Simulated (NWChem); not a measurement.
System: C$_{2}$H$_{6}$ClF$_{2}$InO; SMILES of its parts COC.[F][In]([F])[Cl]

NWChem input:

```
start job
memory heap 200 mb stack 900 mb global 1100 mb
geometry units angstroms noautoz
  In     0.408009    -0.386629     0.096788
  F      0.556559    -0.086174     2.028516
  F      1.817584     0.180350    -1.142516
  Cl    -1.011585    -2.094379    -0.609828
  C     -1.313748     2.194862     0.931735
  O     -0.608549     1.590680    -0.141512
  C     -0.425825     2.380874    -1.306218
  H     -2.378895     2.313837     0.675475
  H     -1.190685     1.536656     1.801226
  H     -0.873237     3.178494     1.161155
  H     -0.005143     3.361165    -1.030051
  H     -1.384133     2.521094    -1.831907
  H      0.294907     1.848380    -1.939766
end
basis spherical
  * library sto-3g
end
dft
  xc b3lyp
  iterations 150
  mulliken
end
task dft energy
```

Excerpt of the output:

```
             Northwest Computational Chemistry Package (NWChem) 7.3.0
             --------------------------------------------------------

 C1  symmetry detected

                             Geometry "geometry" -> ""
                             -------------------------

 Output coordinates in angstroms (scale by  1.889725989 to convert to a.u.)

  No.       Tag          Charge          X              Y              Z
 ---- ---------------- ---------- -------------- -------------- --------------
    1 In                  49.0000     0.00200261    -0.41109708     0.38168745
    2 F                    9.0000    -1.70572161    -0.00347000     1.25428789
    3 F                    9.0000     1.71720437    -0.00174800     1.23886742
    4 Cl                  17.0000    -0.00585807    -2.07426623    -1.25072487
    5 C                    6.0000    -1.21158481     2.31054247    -0.82062830
    6 O                    8.0000    -0.00316467     1.60319602    -0.58914957
    7 C                    6.0000     1.20321869     2.30979509    -0.83346832
    8 H                    1.0000    -1.36226974     2.47465567    -1.89985176
    9 H                    1.0000    -2.02080136     1.70011143    -0.39998978
   10 H                    1.0000    -1.18337102     3.27937814    -0.29643672
   11 H                    1.0000     1.18055595     3.27926240    -0.31017918
   12 H                    1.0000     1.34314297     2.47267653    -1.91432707
   13 H                    1.0000     2.01637189     1.69956714    -0.42019933

 Effective nuclear repulsion energy (a.u.)     926.3699792396

                                 NWChem DFT Module
                                 -----------------

 Summary of "ao basis" -> "ao basis" (spherical)
 ------------------------------------------------------------------------------
       Tag                 Description            Shells   Functions and Types
 ---------------- ------------------------------  ------  ---------------------
 In                          sto-3g                 11       27   5s4p2d
 F                           sto-3g                  3        5   2s1p
 Cl                          sto-3g                  5        9   3s2p
 C                           sto-3g                  3        5   2s1p
 O                           sto-3g                  3        5   2s1p
 H                           sto-3g                  1        1   1s

            General Information
            -------------------
          SCF calculation type: DFT
          Wavefunction type:  closed shell.
          No. of atoms     :    13
          No. of electrons :   110
           Alpha electrons :    55
            Beta electrons :    55
          Charge           :     0
          Spin multiplicity:     1
          Use of symmetry is: off; symmetry adaption is: off
          Maximum number of iterations: 150
          AO basis - number of functions:    67
                     number of shells:    37
          Convergence on energy requested:  1.00D-06
          Convergence on density requested:  1.00D-05
          Convergence on gradient requested:  5.00D-04

              XC Information
              --------------
                         B3LYP Method XC Potential
                     Hartree-Fock (Exact) Exchange  0.200
                        Slater Exchange Functional  0.800 local
                    Becke 1988 Exchange Functional  0.720 non-local
              Lee-Yang-Parr Correlation Functional  0.810
                  VWN I RPA Correlation Functional  0.190 local

             Grid Information
             ----------------
          Grid used for XC integration:  medium
          Radial quadrature: Mura-Knowles
          Angular quadrature: Lebedev.
          Tag              B.-S. Rad. Rad. Pts. Rad. Cut. Ang. Pts.
          ---              ---------- --------- --------- ---------
          In                  1.55      123          10.0       590
          F                   0.50       49          11.0       434
          Cl                  1.00       88          13.0       590
          C                   0.70       49          11.0       434
          O                   0.60       49           9.0       434
          H                   0.35       45          12.0       434
          Grid pruning is: on
          Number of quadrature shells:   726
          Spatial weights used:  Erf1

      Superposition of Atomic Density Guess
      -------------------------------------

 Sum of atomic energies:       -6484.27200356

      Non-variational initial energy
      ------------------------------

 Total energy =   -6484.329188
 1-e energy   =  -10842.500455
 2-e energy   =    3431.801287
 HOMO         =      -0.169957
 LUMO         =       0.132529

     ---------------------------------------------
      Total Density - Mulliken Population Analysis
     ---------------------------------------------

    Atom       Charge   Shell Charges
 -----------   ------   -------------------------------------------------------
    1 In  49    47.21   2.00  2.00  6.00  2.00  5.99  2.01  5.97  0.59  0.68 10.00  9.97
    2 F    9     9.69   2.00  1.96  5.73
    3 F    9     9.69   2.00  1.96  5.73
    4 Cl  17    17.66   2.00  2.00  5.99  1.98  5.69
    5 C    6     5.76   1.99  1.25  2.52
    6 O    8     8.37   2.00  1.74  4.63
    7 C    6     5.76   1.99  1.25  2.52
    8 H    1     0.98   0.98
    9 H    1     0.97   0.97
   10 H    1     0.98   0.98
   11 H    1     0.98   0.98
   12 H    1     0.98   0.98
   13 H    1     0.97   0.97

   convergence    iter        energy       DeltaE   RMS-Dens  Diis-err
 ---------------- ----- ----------------- --------- --------- ---------
 d= 0,ls=0.0,diis     1  -6489.6971194302 -7.42D+03  6.11D-02  9.80D-01
 d= 0,ls=0.0,diis     2  -6488.8801734906  8.17D-01  4.31D-02  6.38D+00
 d= 0,ls=0.0,diis     3  -6489.9619745396 -1.08D+00  5.95D-03  6.83D-02
 d= 0,ls=0.0,diis     4  -6489.9710333857 -9.06D-03  2.15D-03  1.64D-02
 d= 0,ls=0.0,diis     5  -6489.9739100007 -2.88D-03  4.88D-04  3.67D-04
  Resetting Diis
 d= 0,ls=0.0,diis     6  -6489.9739855251 -7.55D-05  8.49D-05  1.59D-05
 d= 0,ls=0.0,diis     7  -6489.9739888085 -3.28D-06  3.12D-05  8.18D-07
 d= 0,ls=0.0,diis     8  -6489.9739888874 -7.89D-08  1.36D-05  5.04D-07
 d= 0,ls=0.0,diis     9  -6489.9739889800 -9.26D-08  2.79D-06  1.68D-08

         Total DFT energy =    -6489.973988980009
      One electron energy =   -10836.549359812581
           Coulomb energy =     3648.102524339785
    Exchange-Corr. energy =     -227.897132746822
 Nuclear repulsion energy =      926.369979239608

 Numeric. integr. density =      109.999995496627

                       DFT Final Molecular Orbital Analysis
                       ------------------------------------

 Vector   53  Occ=2.000000D+00  E=-1.255375D-01
              MO Center=  2.8D-03, -5.2D-03,  1.2D+00, r^2= 3.2D+00
   Bfn.  Coefficient  Atom+Function         Bfn.  Coefficient  Atom+Function
  ----- ------------  ---------------      ----- ------------  ---------------
    31      0.607770   2 F  py               36     -0.606929   3 F  py
    32     -0.336030   2 F  pz               37      0.335649   3 F  pz
    23      0.152141   1 In d -2             26      0.097750   1 In d  1
    18     -0.055888   1 In d -2             30     -0.046686   2 F  px
    49      0.044237   5 C  px               59      0.044227   7 C  px

 Vector   54  Occ=2.000000D+00  E=-1.209017D-01
              MO Center=  3.8D-02, -2.7D-01,  8.7D-01, r^2= 3.6D+00
   Bfn.  Coefficient  Atom+Function         Bfn.  Coefficient  Atom+Function
  ----- ------------  ---------------      ----- ------------  ---------------
    37      0.508167   3 F  pz               32      0.495896   2 F  pz
    36      0.331963   3 F  py               31      0.324540   2 F  py
    27      0.311197   1 In d  2             46      0.250803   4 Cl pz
    45      0.242578   4 Cl py               24     -0.186705   1 In d -1
    25     -0.178158   1 In d  0             35     -0.123495   3 F  px

 Vector   55  Occ=2.000000D+00  E=-1.204339D-01
              MO Center= -3.1D-02, -8.7D-02,  1.1D+00, r^2= 3.2D+00
   Bfn.  Coefficient  Atom+Function         Bfn.  Coefficient  Atom+Function
  ----- ------------  ---------------      ----- ------------  ---------------
    30      0.533067   2 F  px               35      0.525920   3 F  px
    32      0.335144   2 F  pz               37     -0.321913   3 F  pz
    26     -0.282741   1 In d  1             31      0.230625   2 F  py
    36     -0.218366   3 F  py               23      0.162704   1 In d -2
    44      0.150769   4 Cl px               21      0.103752   1 In d  1

 Vector   56  Occ=0.000000D+00  E= 1.268822D-01
              MO Center=  1.6D-03, -2.5D-01,  1.5D-01, r^2= 3.9D+00
   Bfn.  Coefficient  Atom+Function         Bfn.  Coefficient  Atom+Function
  ----- ------------  ---------------      ----- ------------  ---------------
    14      0.942734   1 In s                53     -0.420404   6 O  s
    45     -0.372832   4 Cl py               46     -0.348499   4 Cl pz
    35      0.326268   3 F  px               30     -0.324145   2 F  px
    43     -0.257358   4 Cl s                49      0.235583   5 C  px
    59     -0.235548   7 C  px               10     -0.220451   1 In s

 Vector   57  Occ=0.000000D+00  E= 1.638732D-01
              MO Center=  1.2D-03,  1.4D-01,  2.5D-01, r^2= 4.3D+00
   Bfn.  Coefficient  Atom+Function         Bfn.  Coefficient  Atom+Function
  ----- ------------  ---------------      ----- ------------  ---------------
    16      0.629101   1 In py               53     -0.626169   6 O  s
    17     -0.562237   1 In pz               49      0.341397   5 C  px
    59     -0.341031   7 C  px               31     -0.220059   2 F  py
    36     -0.220188   3 F  py               46      0.211500   4 Cl pz
    12     -0.205564   1 In py               13      0.185133   1 In pz

 Vector   58  Occ=0.000000D+00  E= 2.532388D-01
              MO Center= -1.7D-03,  1.1D+00, -4.5D-01, r^2= 3.7D+00
   Bfn.  Coefficient  Atom+Function         Bfn.  Coefficient  Atom+Function
  ----- ------------  ---------------      ----- ------------  ---------------
    17      0.669722   1 In pz               55     -0.564306   6 O  py
    53     -0.427905   6 O  s                50     -0.420443   5 C  py
    60     -0.420508   7 C  py               49      0.351850   5 C  px
    59     -0.351271   7 C  px               45      0.281020   4 Cl py
    14     -0.252329   1 In s                48      0.211686   5 C  s

     ---------------------------------------------
      Total Density - Mulliken Population Analysis
     ---------------------------------------------

    Atom       Charge   Shell Charges
 -----------   ------   -------------------------------------------------------
    1 In  49    48.23   2.00  2.00  6.00  2.00  5.99  2.01  5.96  0.89  1.48 10.00  9.90
    2 F    9     9.25   2.00  1.97  5.28
    3 F    9     9.25   2.00  1.97  5.28
    4 Cl  17    17.46   2.00  2.00  5.99  2.00  5.48
    5 C    6     6.11   1.99  1.21  2.92
    6 O    8     8.21   2.00  1.76  4.45
    7 C    6     6.11   1.99  1.21  2.92
    8 H    1     0.90   0.90
    9 H    1     0.88   0.88
   10 H    1     0.90   0.90
   11 H    1     0.90   0.90
   12 H    1     0.90   0.90
   13 H    1     0.88   0.88

     -------------------------------------------
      Total Density - Lowdin Population Analysis
     -------------------------------------------

    Atom       Charge   Shell Charges
 -----------   ------   -------------------------------------------------------
    1 In  49    48.44   2.00  2.00  6.00  2.00  5.99  1.99  5.87  0.95  1.75  9.99  9.91
    2 F    9     9.21   2.00  1.92  5.29
    3 F    9     9.21   2.00  1.92  5.29
    4 Cl  17    17.37   2.00  2.00  5.98  1.93  5.46
    5 C    6     6.03   1.98  1.05  2.99
    6 O    8     8.08   1.99  1.62  4.47
    7 C    6     6.03   1.98  1.05  2.99
    8 H    1     0.95   0.95
    9 H    1     0.93   0.93
   10 H    1     0.95   0.95
   11 H    1     0.95   0.95
   12 H    1     0.95   0.95
   13 H    1     0.93   0.93

     Multipole analysis of the density
     ---------------------------------

     L   x y z        total         alpha         beta         nuclear
     -   - - -        -----         -----         ----         -------
     0   0 0 0     -0.000000    -55.000000    -55.000000    110.000000

     1   1 0 0     -0.000159     -0.000080     -0.000080     -0.000000
     1   0 1 0      2.460830      1.230415      1.230415     -0.000000
     1   0 0 1     -0.116051     -0.058026     -0.058026     -0.000000

     2   2 0 0    -45.784350   -174.345791   -174.345791    302.907232
     2   1 1 0     -0.037738      0.048031      0.048031     -0.133800
     2   1 0 1     -0.004909      0.034588      0.034588     -0.074084
     2   0 2 0    -42.491072   -388.269422   -388.269422    734.047772
     2   0 1 1     -7.062448      8.870418      8.870418    -24.803283
     2   0 0 2    -46.552480   -166.983511   -166.983511    287.414542
```

Level: B3LYP/STO-3G, non-relativistic. All runs use the structure optimised with PBE0/def2-SVP (def2 core potentials past Kr). No frequency run checked for a minimum.
